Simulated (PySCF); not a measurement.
NMR data simulated for an unnamed compound:

1H NMR (400 MHz, computed): δ 3.35 (m, 6H), 2.77 (m, 2H), 2.73 (m, 2H), 2.02 (m, 2H).

13C{1H} NMR (computed): δ 48.8 (CH3), 40.7 (CH2), 24.7 (CH2).

Level of theory: geometry from GFN2-xTB, NMR shieldings at PBE0/pcSseg-1/GIAO, in PySCF 2.14.0 with density-fitted response routines (single conformer, non-relativistic, averaged over atoms made equivalent by symmetry, fast rotation or ring inversion, no solvent model).

Chemical shifts δ = σref − σ; 1H (σref 31.72), 13C (σref 186.93) vs TMS, all at this level.

Question: Which of these does the molecule contain: a methoxy group, an N-methyl group, a ketone, an S-methyl group?

Answer: 
- A methoxy group: no.
- An N-methyl group: yes (δC 48.8; δH 3.35 (m)).
- A ketone: no.
- An S-methyl group: no.

The data belong to SMILES CN(C)/P=P/CCP, C₄H₁₂NP₃; they needn't prove each group on their own.

Carbon signals by region: 3 below 50 ppm.

Splittings by 31P in the carbon and heteronuclear signals aren't shown, as no couplings were computed. Shifts are as computed. Against solution values, carbons near 30 ppm lie about +3 ppm off and those near 130 ppm about +5 ppm. Of 1211 compounds with measured shifts, 218 miss one by over three times the rms of a fit or turn the order of signals round; such compounds aren't used in these exercises. Multiplicities follow the n + 1 count of equivalent neighbours, as no J values were calculated; m marks all less simple cases, F and P coupling included.

Timing: the PBE0/pcSseg-1 NMR shielding run behind this (20 atoms in its input) needed 1.8 min (wall time) on one thread (processor not recorded).
